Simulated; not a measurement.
Results of a calculation; reference values are marked as such.
Md+, 100 electrons, occupied as [Rn] 5f13 7s1 (the NIST ground configuration).

Code: a radial shooting solver on a logarithmic mesh with Libxc functionals. Model: scalar-relativistic Kohn-Sham, r2SCAN, spin-unpolarised, spherical densities, finite nucleus; meta-GGA in the generalised Kohn-Sham scheme; Fermi nuclear charge, rms radius 5.89 fm (estimated from 0.836 A^(1/3) + 0.57 fm).

Energy parts (eV):
| part | energy |
|---|---|
| total | -969064.21 |
| kinetic | 1190759.26 |
| electron-nucleus | -2499962.97 |
| Hartree | 355401.04 |
| exchange-correlation | -15261.54 |

Orbitals (lengths in bohr, moments of r in powers of bohr):
[
 {"orbital": "1s", "occ.": "2", "eigenvalue (eV)": "-146371.0", "<r^2>": "0.0001988"},
 {"orbital": "2s", "occ.": "2", "eigenvalue (eV)": "-28445.52", "<r^2>": "0.002930"},
 {"orbital": "2p", "occ.": "6", "eigenvalue (eV)": "-22753.98", "<r^2>": "0.002775"},
 {"orbital": "3s", "occ.": "2", "eigenvalue (eV)": "-7409.794", "<r^2>": "0.01881"},
 {"orbital": "3p", "occ.": "6", "eigenvalue (eV)": "-5858.570", "<r^2>": "0.02104"},
 {"orbital": "3d", "occ.": "10", "eigenvalue (eV)": "-4699.686", "<r^2>": "0.01771"},
 {"orbital": "4s", "occ.": "2", "eigenvalue (eV)": "-1998.358", "<r^2>": "0.08510"},
 {"orbital": "4p", "occ.": "6", "eigenvalue (eV)": "-1492.433", "<r^2>": "0.1021"},
 {"orbital": "4d", "occ.": "10", "eigenvalue (eV)": "-1048.519", "<r^2>": "0.1104"},
 {"orbital": "4f", "occ.": "14", "eigenvalue (eV)": "-603.1779", "<r^2>": "0.1041"},
 {"orbital": "5s", "occ.": "2", "eigenvalue (eV)": "-465.9147", "<r^2>": "0.3479"},
 {"orbital": "5p", "occ.": "6", "eigenvalue (eV)": "-304.2799", "<r^2>": "0.4498"},
 {"orbital": "5d", "occ.": "10", "eigenvalue (eV)": "-151.3237", "<r^2>": "0.6053"},
 {"orbital": "6s", "occ.": "2", "eigenvalue (eV)": "-70.0903", "<r^2>": "1.705"},
 {"orbital": "6p", "occ.": "6", "eigenvalue (eV)": "-33.1132", "<r^2>": "2.813"},
 {"orbital": "5f", "occ.": "13", "eigenvalue (eV)": "-12.4668", "<r^2>": "1.453"},
 {"orbital": "7s", "occ.": "1", "eigenvalue (eV)": "-9.4599", "<r^2>": "13.91"},
 {"orbital": "6d", "occ.": "0", "eigenvalue (eV)": "-5.8201", "<r^2>": "10.48"},
 {"orbital": "7p", "occ.": "0", "eigenvalue (eV)": "-4.7517", "<r^2>": "23.31"}
]

The highest occupied level is 7s at -9.460 eV. The electron density at the nucleus is 1.495e+07 e/bohr^3 (large components only). The density falls to 0.001 e/bohr^3 at r = 4.35 bohr. For comparison, the ionisation energy in NIST's Atomic Spectra Database is 12.4 eV (semi-empirical). In exact Kohn-Sham theory the highest level is minus the ionisation energy, but local and semilocal functionals leave it too shallow, through self-interaction and a potential that decays too fast; potentials with the right tail come closer.

Beside tabulated values, note that spin-unpolarised runs miss the spin-polarisation part of the exchange energy of open shells, and scalar-relativistic runs lack spin-orbit coupling.

Timing: the run behind this needed 0.24 s of wall time on one thread (processor not recorded).
